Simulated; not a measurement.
Reactions of Cl$_{2}$Ge$_{2}$H$_{4}$ (`[Cl][GeH2][GeH2][Cl]`).

Computed with an electronic-structure code on PBE0-D4/def2-TZVP structures; ΔE is electronic, products minus reactants. CBS: MP2 limit from def2 TZ/QZ plus the TZ coupled-cluster correction, frozen cores. This one scheme is used for every species. DFT in def2-TZVPP. No spin–orbit coupling; open shells (•) take unrestricted orbitals. For Ge outer-core shells are correlated without core-valence functions, which leaves a few kJ/mol of doubt a bond. Scalar relativity is left out up to krypton. One conformer a species, not always the lowest.

| reaction | CCSD(T)/CBS(def2) (eV) |
| --- | --- |
| `[Cl][GeH2][GeH2][Cl]` + `CBNC` → `C[NH][GeH2][Cl]` + `C[BH][GeH2][Cl]` | 1.64 |
| `[Cl][GeH2][GeH2][Cl]` + CH₃SH → `C[S][GeH2][Cl]` + `[Cl][GeH3]` | ? |
| `[Cl][GeH2][GeH2][Cl]` + `F[Si](F)(S)Cl` → `F[Si](F)(Cl)[S][GeH2][Cl]` + `[Cl][GeH3]` | -0.24 |
| `[Cl][GeH2][GeH2][Cl]` → `[Cl][GeH2][Cl]` + `[GeH2]` | 2.06 |
| `[Cl][GeH2][GeH2][Cl]` + `C#C[SiH2]N` → `C#[C][GeH2][Cl]` + `N[SiH2][GeH2][Cl]` | 0.41 |
| `[Cl][GeH2][GeH2][Cl]` → 2 `[Cl][GeH2]`• | ? |
| `[Cl][GeH2][GeH2][Cl]` + `C#CCS` → `S[CH2][GeH2][Cl]` + `C#[C][GeH2][Cl]` | -0.13 |
| `[Cl][GeH2][GeH2][Cl]` + CH₃OH → `C[O][GeH2][Cl]` + `[Cl][GeH3]` | 0.04 |
| `[Cl][GeH2][GeH2][Cl]` → `[Cl][GeH3]` + `[Cl][GeH]` | ? |

(1) Fill in the missing values. (An estimate is asked.)

Largest T1 diagnostic: 0.013, for `[Cl][GeH]`.

Results:

(1) The calculation gave: `[Cl][GeH2][GeH2][Cl]` + CH₃SH → `C[S][GeH2][Cl]` + `[Cl][GeH3]`: -0.24 eV; `[Cl][GeH2][GeH2][Cl]` → 2 `[Cl][GeH2]`•: +3.22 eV; `[Cl][GeH2][GeH2][Cl]` → `[Cl][GeH3]` + `[Cl][GeH]`: +1.49 eV.

Wall-clock times of runs on species here (3 to 12 atoms): PBE0-D4/def2-TZVPP single point (20 runs), 0.35 to 5 s each on 2 to 4 threads, plus one NVIDIA H100 GPU for one of the runs; PBE0-D4/def2-TZVP vibrational analysis (17 runs), 3 s to 3.1 min each on 2 to 4 threads. They ran on various AMD EPYC, Arm Neoverse and Intel Xeon processors (where recorded). Some hosts and some GPUs were shared, so the times are rough. The program was a development build.
